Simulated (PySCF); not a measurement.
# Structure revision by computed shifts

A compound C3H5BO2 gives the data below (simulated from a calculation) and was assigned the structure `CC#CB(O)O`.

13C{1H} NMR (computed): δ 117.8 (CH, 2C), 3.7 (CH).

1H NMR (300 MHz, computed): δ 7.18 (d, J = 1.8 Hz, 2H), 3.75 (br s, 2H), 0.80 (t, J = 1.8 Hz, 1H).

All values are calculated (PySCF): J couplings at B3LYP/pcJ-1 (spin–dipole term only in couplings to heteroatoms), NMR shieldings at PBE0/pcSseg-1/GIAO, structure optimised with PBE0-D3(BJ)/def2-SVP. Isolated molecule, averaged over atoms made equivalent by symmetry, fast rotation or ring inversion, relativity neglected, single conformer.

Scale: TMS for 1H (σ = 31.27 ppm) and 13C (σ = 184.41 ppm) (reference shieldings calculated alike).

Problem. Compare with the shifts computed for the proposed structure, pairing carbons in order of shift.

Solution. Atoms are numbered as in `[CH3:1][C:2]#[C:3][B:4]([OH:5])[OH:6]`. Each H is labelled by its parent atom.

```csv
atom,computed for proposal,given list,difference
C2,103.5,117.8,-14.3
C3,83.8,117.8,-34.0
C1,5.3,3.7,+1.6
```

The rms difference is 21.3 ppm and the largest -34.0 ppm at C3 (alkyne carbon). The proposal also would give 3 carbon signals, not 2. The carbon types in order of shift don't match either: C, C, CH3 for the proposal against CH, CH, CH in the data. The proposal doesn't fit.

Problem. Which isomer fits?

Solution. SMILES C1=CC1B(O)O.

1. δC 117.8: alkene CH; the olefinic region.
2. δH 7.18: hydrogen on an alkene CH; attached to an sp2 carbon and in the plane of the double bond.
3. δH 3.75: hydrogen on an oxygen bonded to B; exchangeable, gas-phase position.
4. δH 0.80: hydrogen on a three-membered-ring carbon; cyclopropane-type protons are shielded by the ring.

This is the structure that produced the data.

OH/NH shifts are gas-phase values; hydrogen bonding in solution moves them, usually downfield. A carbon bonded to boron is broadened by the quadrupolar boron nucleus and is often missing from a measured spectrum. Multiplet labels drop couplings under 1 Hz and merge nearly equal ones. Unscaled 3J(H,H) at this level run about 10 % above measured values. Shifts are as computed. Against solution values, carbons near 30 ppm lie about +2 ppm off and those near 130 ppm about +5 ppm. Of 1211 compounds with measured shifts, 218 miss one by over three times the rms of a fit or turn the order of signals round; such compounds aren't used in these exercises.

Wall times with 11 atoms in the input: PBE0/pcSseg-1 NMR shielding (2 runs), 9.5 to 9.8 s each; B3LYP/pcJ-1 indirect spin-spin coupling, 21 s. They ran on one thread (processor not recorded). Each time covers all that its run computed.
